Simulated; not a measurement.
PBE against PBE0 for Ge2H3O2, multiplicity 2. Each level is taken at its own relaxed geometries (where no basis is named, def2-TZVP; DFT functionals carry a dispersion term only where D3 is named).

The structure compared is the lowest at PBE0 among those that both levels reach and that pass the checks made (modes over 15 cm⁻¹, clear bonding, no singlet with degenerate open orbitals and, where defined, T1 under 0.022 for singlets or 0.03 for open shells and <S²> within 0.1 of the pure value). Its geometry at PBE0:

```xyz
7

O      1.7936     0.2129    -0.2038
O     -0.4701    -0.4861     0.9863
Ge    -1.3023    -0.3545    -0.5943
Ge     1.2089    -0.1861     1.4510
H      2.7284     0.4301    -0.2540
H     -1.1811     1.1046    -1.1050
H     -2.7774    -0.7210    -0.2802
```
Charge 0, spin multiplicity 2.

| quantity | PBE | PBE0 | PBE − PBE0 |
|---|---|---|---|
| lost Ge–Ge (bonds: 3 Ge–H, 3 Ge–O) (C1) above lost Ge–Ge (bonds: 2 Ge–H, 3 Ge–O, 1 H–O) (C1) (kcal/mol) | 37.5 | 40.1 | -2.6 |
| [O]=[Ge]([OH])[GeH2] (C1) above lost Ge–Ge (bonds: 2 Ge–H, 3 Ge–O, 1 H–O) (C1) (kcal/mol) | 31.0 | 34.8 | -3.8 |
| [OH][Ge@H]1[O][GeH]1 (C1) above lost Ge–Ge (bonds: 2 Ge–H, 3 Ge–O, 1 H–O) (C1) (kcal/mol) | 18.1 | 20.2 | -2.1 |
| [O]1[GeH][O][GeH2]1 (Cs) above lost Ge–Ge (bonds: 2 Ge–H, 3 Ge–O, 1 H–O) (C1) (kcal/mol) | 5.6 | 3.6 | +1.9 |
| [OH][Ge]([OH])=[GeH] (Cs) above lost Ge–Ge (bonds: 2 Ge–H, 3 Ge–O, 1 H–O) (C1) (kcal/mol) | 0.1 | 1.3 | -1.1 |
| mean Ge–H bond (Å) | 1.567 | 1.551 | +0.015 |
| mean O–Ge bond (Å) | 1.814 | 1.786 | +0.028 |
| mean O–H bond (Å) | 0.973 | 0.961 | +0.012 |
| highest mode (cm⁻¹) | 3709 | 3882 | -172 |
| harmonic zero-point energy (kcal/mol) | 19.04 | 19.99 | -0.95 |

Energy differences are electronic, without zero-point terms. The ab initio and DFT runs are unrestricted. Only some starts were tried; other isomers or loose complexes may lie lower. Modes are matched by rank, not by symmetry. 

PBE0 is itself an approximate functional, so these are differences between two approximations. Differences are taken before rounding.
Like structures have the same bonds, angles within 12° and torsions within 30°; open shells and d-metal species must also agree within 0.045 Å and 12 % in the top mode, and such a diatomic may not be both longer by over 0.015 Å and stiffer by over 3 % at one level, to screen out the grossest mismatches of electronic state.
Bonds are judged by distance (1.2 times the sum of covalent radii, 1.32 for bridging hydrogen, 1.5 where pieces are held stiffly; atoms across a flat four-ring of two O, N, S or halogen bridges, and doubly bridged s-block atoms, are not joined).
